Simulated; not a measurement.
Reactions of CH7AlGeO, SMILES `C[O][AlH][GeH3]`.

Program: an electronic-structure code. Geometries: PBE0-D4/def2-TZVP. ΔE: electronic, gas phase. CBS: MP2 limit from def2 TZ/QZ plus the TZ coupled-cluster correction, frozen cores. This one scheme is used for every species. Double bonds are as drawn, so ΔE can hold a change between cis and trans. DFT in def2-TZVPP. Elements past krypton have def2 core potentials. For Br, Ga, Ge, In, Se outer-core shells are correlated without core-valence functions, which leaves a few kJ/mol of doubt a bond. Scalar relativity is left out up to krypton. Each species was taken in one conformer, which may not be the lowest.

```tsv
reaction	CCSD(T)/CBS(def2) (eV)
`C[O][AlH][GeH3]` + `[SiH3]S` → `C[O][AlH][S][SiH3]` + GeH₄	-0.98
`C[O][AlH][GeH3]` + `C#[C][In]([Cl])[Cl]` → `C#[C][AlH][GeH3]` + `C[O][In]([Cl])[Cl]`	?
`C[O][AlH][GeH3]` + `N=C(N)S` → `C[O][AlH][SH]` + `N=[C](N)[GeH3]`	-0.95
`C[O][AlH][GeH3]` + `[CH3][AlH][S][SiH3]` → `C[O][AlH][S][SiH3]` + `[CH3][AlH][GeH3]`	0.09
`C[O][AlH][GeH3]` + `C/C=N/CF` → `C/C=[N]\[GeH3]` + `C[O][AlH][CH2]F`	0.29
`C[O][AlH][GeH3]` + `C[SiH](F)[SeH]` → `[AlH2][GeH3]` + `CO[Si](C)(F)[SeH]`	0.31
`C[O][AlH][GeH3]` + `C#CO` → `OC#[C][GeH3]` + `C[O][AlH2]`	0.10
`C[O][AlH][GeH3]` + `BC[SiH2]CF` → `B[CH2][AlH][GeH3]` + `CO[SiH2]CF`	0.27
`C[O][AlH][GeH3]` + HBr → `C[O][AlH][Br]` + GeH₄	?
`C[O][AlH][GeH3]` + `[OH][GaH][SH]` → `[OH][GaH][GeH3]` + `C[O][AlH][SH]`	?
```

(1) Fill in the missing values. (An estimate is asked.)

Largest T1 diagnostic: 0.015, for `C[O][In]([Cl])[Cl]`.

## Answers

(1) The program gave: `C[O][AlH][GeH3]` + `C#[C][In]([Cl])[Cl]` → `C#[C][AlH][GeH3]` + `C[O][In]([Cl])[Cl]`: +0.83 eV; `C[O][AlH][GeH3]` + HBr → `C[O][AlH][Br]` + GeH₄: -1.48 eV; `C[O][AlH][GeH3]` + `[OH][GaH][SH]` → `[OH][GaH][GeH3]` + `C[O][AlH][SH]`: -0.32 eV.

Wall-clock times of runs on species here (2 to 13 atoms): PBE0-D4/def2-TZVPP single point (28 runs), 0.45 to 8 s each on 2 to 4 threads, plus one NVIDIA H100 GPU for one of the runs; CCSD(T)/def2-TZVPP single point (28 runs), 0.89 s to 3.8 min each on 2 to 4 threads, plus one NVIDIA H100 GPU for one of the runs. They ran on various AMD EPYC, Arm Neoverse and Intel Xeon processors (where recorded). Some hosts and some GPUs were shared with other jobs. The program was a development build.
